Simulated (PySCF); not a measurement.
Can point charges reproduce the dipole moment of `[Br][Ge][Br]`?

Coordinates (PBE0-D3(BJ)/def2-SVP, Å) and charges (e) from the PBE0/pcSseg-1 (pcSseg-2 on Ge) density (PySCF):

```
atom       x       y       z  Mulliken      IAO  Hirshfeld  ESP-fitted
 Ge1   0.005  -0.007  -1.004   +0.3480  +0.4522    +0.3109     +0.2797
 Br2   1.792  -0.018   0.511   -0.1737  -0.2260    -0.1552     -0.1396
 Br3  -1.797   0.024   0.492   -0.1742  -0.2263    -0.1556     -0.1400
```

Problem. What dipole does each set of charges give (1 e·Å = 4.803 D), and what does the density give?

Solution. The full density gives (0.01, -0.01, -1.87) D, 1.87 D in size; dipole vectors point from the negative to the positive end.

```
    scheme    μx     μy     μz  size (D)  share of the full size (%)  angle to the full dipole (°)
  Mulliken  0.02  -0.02  -2.52      2.52                         134                             0
       IAO  0.02  -0.02  -3.27      3.27                         174                             0
 Hirshfeld  0.02  -0.02  -2.25      2.25                         120                             0
ESP-fitted  0.01  -0.01  -2.02      2.02                         108                             0
```

Problem. Which set comes closest?

Solution. Length of the difference vector: ESP-fitted 0.15 D, Hirshfeld 0.37 D, Mulliken 0.64 D, IAO 1.40 D. Closest: ESP-fitted. 

Problem. What is left for the Hirshfeld atoms' own dipoles?

Solution. The Hirshfeld atoms' densities add up to the full density, so μ = Σ q r + Σ (atomic dipoles). The atomic dipoles sum to (0.01, -0.01, -1.87) − (0.02, -0.02, -2.25) = (-0.01, 0.01, 0.38) D, 0.37 D in size.

Problem. Give the size of the full dipole in other units.

Solution. 1.87 D = 0.737 au = 0.390 e·Å = 6.25 × 10⁻³⁰ C·m.

Geometry: PBE0-D3(BJ)/def2-SVP; no solvent, vibrations or thermal averaging. The calculation is non-relativistic, for germanium and bromine too.

These values come from a run that also computed NMR shieldings. Time: 14 s. Hardware: an Arm Neoverse V1 with one thread, no GPU (shared host).
